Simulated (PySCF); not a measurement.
Run record: core-ionisation job, Ga(H2O)Et3 (`C[CH2][Ga](<-[OH2])([CH2]C)[CH2]C`).

Computed with delta-SCF UKS SCAN, pcX-2 on the ionised atom, pcseg-1 elsewhere, spin-free X2C (PySCF 2.14.0). Geometry: PBE0-D3(BJ)/def2-SVP. A driver script takes a list of jobs; this job's settings line and coordinates (Å) are shown.

Command:
```bash
OMP_NUM_THREADS=2 python probes_run.py task.json out
```

Input:
```
{"job": {"kind": "xps", "metal_2p": true}, "charge": 0, "multiplicity": 1}
Ga     0.105847     0.042478    -0.314772
O     -0.009891    -0.040020     1.921341
H     -0.287582    -0.926099     2.185541
H     -0.727692     0.545938     2.192628
C      2.084892     0.051431    -0.503012
C      2.781626    -1.189800     0.045260
H      2.471700     0.959273    -0.008262
H      2.321895     0.179810    -1.574902
H      3.878173    -1.157447    -0.079167
H      2.590757    -1.317947     1.124304
H      2.430554    -2.110094    -0.450422
C     -0.912273     1.756317    -0.460319
C     -0.181950     2.984749     0.077432
H     -1.896130     1.643304     0.032719
H     -1.155863     1.902896    -1.528382
H     -0.764217     3.916521    -0.031439
H      0.063020     2.888375     1.149669
H      0.777994     3.142158    -0.440371
C     -0.911312    -1.660468    -0.576357
C     -2.341143    -1.639029    -0.043395
H     -0.342841    -2.496625    -0.128546
H     -0.920849    -1.879835    -1.659236
H     -2.877624    -2.592515    -0.190639
H     -2.378668    -1.428457     1.041522
H     -2.942528    -0.851082    -0.525470
```

Output:
```
ground state, core basis on atom 1 (O), 241 functions
  cycle   1  E = -2253.52637831  |g| = 1.01e+00
  cycle   2  E = -2253.23446501  |g| = 1.53e+00
  cycle   3  E = -2253.75729493  |g| = 1.70e-01
  cycle   4  E = -2253.76231020  |g| = 5.53e-02
  cycle   5  E = -2253.76300364  |g| = 1.18e-02
  cycle   6  E = -2253.76303248  |g| = 3.16e-03
  cycle   7  E = -2253.76303622  |g| = 1.57e-03
  cycle   8  E = -2253.76303671  |g| = 4.82e-04
  E(ground) = -2254.03601074 Eh
hole in O 1s of atom 1
  cycle   1  E = -2233.09479309  |g| = 2.21e+00
  cycle   2  E = -2229.28186884  |g| = 2.87e+00
  cycle   3  E = -2233.43641773  |g| = 9.12e-01
  cycle   4  E = -2233.83382047  |g| = 3.26e-01
  cycle   5  E = -2233.88088361  |g| = 1.50e-01
  cycle   6  E = -2233.89191009  |g| = 3.56e-02
  cycle   7  E = -2233.89251680  |g| = 1.38e-02
  cycle   8  E = -2233.89260924  |g| = 5.30e-03
  cycle   9  E = -2233.89262869  |g| = 1.27e-03
  cycle  10  E = -2233.89262379  |g| = 4.02e-04
  E(ion) = -2234.16671191 Eh   <S^2> = 0.7616   hole on atom = 1.000   binding energy = 540.671 eV
ground state, core basis on atom 4 (C), 241 functions
  cycle   1  E = -2253.73602979  |g| = 7.03e-02
  cycle   2  E = -2253.73540404  |g| = 7.31e-02
  cycle   3  E = -2253.73626648  |g| = 2.45e-02
  cycle   4  E = -2253.73637287  |g| = 2.94e-03
  cycle   5  E = -2253.73637811  |g| = 4.36e-04
  E(ground) = -2254.01122714 Eh
hole in C 1s of atom 4
  cycle   1  E = -2242.52917283  |g| = 1.51e+00
  cycle   2  E = -2241.73841209  |g| = 1.89e+00
  cycle   3  E = -2243.06193432  |g| = 3.50e-01
  cycle   4  E = -2243.10315485  |g| = 1.58e-01
  cycle   5  E = -2243.11561409  |g| = 5.08e-02
  cycle   6  E = -2243.11682634  |g| = 1.12e-02
  cycle   7  E = -2243.11685990  |g| = 8.50e-03
  cycle   8  E = -2243.11689073  |g| = 1.81e-03
  cycle   9  E = -2243.11689318  |g| = 9.49e-04
  cycle  10  E = -2243.11689407  |g| = 4.79e-04
  E(ion) = -2243.39085763 Eh   <S^2> = 0.7693   hole on atom = 1.000   binding energy = 288.995 eV
ground state, core basis on atom 5 (C), 241 functions
  cycle   1  E = -2253.73488492  |g| = 5.71e-02
  cycle   2  E = -2253.73483831  |g| = 2.04e-02
  cycle   3  E = -2253.73482827  |g| = 2.12e-02
  cycle   4  E = -2253.73494153  |g| = 1.60e-03
  cycle   5  E = -2253.73494185  |g| = 1.40e-04
  E(ground) = -2254.00993104 Eh
hole in C 1s of atom 5
  cycle   1  E = -2242.51418507  |g| = 1.50e+00
  cycle   2  E = -2241.39140477  |g| = 1.97e+00
  cycle   3  E = -2242.98210606  |g| = 4.25e-01
  cycle   4  E = -2243.04410310  |g| = 2.42e-01
  cycle   5  E = -2243.07479106  |g| = 7.47e-02
  cycle   6  E = -2243.07732031  |g| = 2.12e-02
  cycle   7  E = -2243.07754115  |g| = 8.97e-03
  cycle   8  E = -2243.07758482  |g| = 4.03e-03
  cycle   9  E = -2243.07759334  |g| = 2.03e-03
  cycle  10  E = -2243.07759804  |g| = 9.00e-04
  cycle  11  E = -2243.07759749  |g| = 3.30e-04
  E(ion) = -2243.35197988 Eh   <S^2> = 0.7694   hole on atom = 1.000   binding energy = 290.018 eV
```

Cycles run on a coarse grid; E(ground) and E(ion) are re-evaluated on a finer one, so they differ from the last cycle. Atoms in this output count from 0.

Problem. How does the 1s binding energy of C5 follow from the two total energies?

Solution. E(ion) − E(ground) = -2243.39085763 − (-2254.01122714) = 10.620370 Eh, times 27.211386 eV gives 288.99 eV.

In short: O1s of O2 540.67 eV; C1s of C5 288.99 eV; C1s of C6 290.02 eV; one atom stands for each set of equivalent ones.

The structure is a single PBE0-D3(BJ)/def2-SVP conformer in the gas phase; no vibrational or solvent corrections.

On 2 threads, Intel Xeon 6975P-C (x86_64), no GPU, on a shared host, this took 31 s wall, 80 s CPU and 1.2 GiB of memory at its peak.
Labels such as C1 count atoms from 1, the log's own numbers from 0.
